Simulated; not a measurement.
N2+, 5 electrons, occupied as [He] 2s2 2p1.

Method: scalar-relativistic Kohn-Sham, exchange-only LDA, spin-polarised, spherical densities, point nucleus; open shells are filled with parallel spins first; computed with a radial shooting solver on a logarithmic mesh with Libxc functionals.

Energy parts (hartree):
part                  energy
total              -52.16176
kinetic             52.22027
electron-nucleus  -117.67896
Hartree             18.24754
exchange            -4.95062

Orbitals (lengths in bohr, moments of r in powers of bohr; r(90%) holds 90 % of the orbital's charge):
| orbital | occ. | eigenvalue (hartree) | r(90%) | <1/r> |
|---|---|---|---|---|
| 1s up | 1 | -15.38467 | 0.415 | 6.596 |
| 1s down | 1 | -15.34566 | 0.413 | 6.609 |
| 2s up | 1 | -1.78344 | 1.83 | 1.240 |
| 2s down | 1 | -1.67956 | 1.87 | 1.216 |
| 2p up | 1 | -1.37110 | 1.87 | 1.150 |
| 2p down | 0 | -1.26271 | 1.93 | 1.125 |
| 3s up | 0 | -0.46537 | 5.04 | 0.4134 |
| 3s down | 0 | -0.44351 | 5.21 | 0.3984 |
| 3p up | 0 | -0.37470 | 5.59 | 0.3723 |
| 3p down | 0 | -0.35522 | 5.84 | 0.3569 |
| 3d up | 0 | -0.28169 | 5.99 | 0.3170 |
| 3d down | 0 | -0.26530 | 6.39 | 0.2953 |

The highest occupied level is 2p up at -37.309 eV. Summed over all electrons, <r^2> = 5.051 bohr^2, which gives a Langevin (diamagnetic) susceptibility term of -4 x 10^-6 cm^3/mol. The density falls to 0.001 e/bohr^3 at r = 2.70 bohr. Spin moment in Bohr magnetons: 1.

Run time: the calculation behind this took 0.1 s (wall time) on one thread (processor not recorded).
